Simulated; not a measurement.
# C6H7N: which of these isomers lies lowest?

2 of its isomers, all singlets with charge 0: A = 3-methylenecyclobutanecarbonitrile `C=C1CC(C#N)C1`; B = 2-cyclopentene-1-carbonitrile `N#CC1C=CCC1`.

Shapes, held fixed at every level: PBE0-D4/def2-TZVP. Flexible molecules stand in one conformer, not always the lowest. Programs: an electronic-structure code.

A:

```xyz
14

C    -0.7923   -1.4423    1.5720
C    -0.2748   -0.6309    0.6689
C     0.2640    0.7788    0.7172
C     0.0237    0.8565   -0.8175
C     1.0692    1.4315   -1.6337
N     1.9172    1.8740   -2.2731
C    -0.1387   -0.6903   -0.8337
H    -1.1857   -2.4145    1.2967
H    -0.8414   -1.1627    2.6186
H     1.3303    0.8103    0.9549
H    -0.2606    1.5094    1.3332
H    -0.9216    1.3534   -1.0427
H     0.7837   -1.1836   -1.1503
H    -0.9731   -1.0897   -1.4105
```

B:

```xyz
14

N     2.1169   -0.4365    2.2528
C     1.1136   -0.4448    1.6905
C    -0.1530   -0.4499    0.9622
C    -0.6293    0.9617    0.6993
C    -0.4955    1.2874   -0.5788
C     0.0849    0.1748   -1.3973
C    -0.0204   -1.0382   -0.4635
H    -0.8636   -1.0227    1.5662
H    -0.9762    1.6101    1.4933
H    -0.7367    2.2597   -0.9918
H     1.1244    0.4028   -1.6610
H    -0.4476    0.0167   -2.3385
H     0.8175   -1.7290   -0.5504
H    -0.9350   -1.5919   -0.6830
```

Electronic energies in kJ/mol, without zero-point or thermal terms.

```csv
level,kind,B − A
PBE-D4/def2-TZVPP,GGA,-76.3
r2SCAN-D4/def2-TZVPP,meta-GGA,-81.5
B3LYP-D4/def2-TZVPP,global hybrid,-79.5
BHLYP-D4/def2-TZVPP,global hybrid,-85.2
r2SCAN0-D4/def2-TZVPP,global hybrid,-84.9
wB97M-V/def2-TZVPP,range-separated hybrid,-82.1
CCSD(T)/def2-TZVPP,coupled cluster or CI,-85.9
CCSD(T)/CBS estimate,coupled cluster or CI,-87.0
```

The highest level, CCSD(T)/CBS estimate, puts B lowest of these. All levels agree on that. The B − A difference spans -87.0 to -76.3 kJ/mol over the levels. The CBS estimate extrapolates MP2 from def2-TZVPP and def2-QZVPP and adds CCSD(T) − MP2 in the triple-zeta set, cores frozen.

Timing: 16 of the runs behind this (inputs of 14 atoms) took 1.6 s to 2.1 min of wall time each (median 4.3 s), on one NVIDIA H100 GPU, with 2 threads of AMD EPYC 7R13. Of these: r2SCAN0-D4/def2-TZVPP single point (2 runs), 1.8 to 4.4 s each; r2SCAN-D4/def2-TZVPP single point (2 runs), 2 to 4.2 s each; wB97M-V/def2-TZVPP single point (2 runs), 3.2 to 11 s each; PBE0-D4/def2-TZVP vibrational analysis (2 runs), 1.7 to 2.1 min each. Each time covers all that its run computed. The hosts and some GPUs were shared, so the times are rough. The program was a development build.
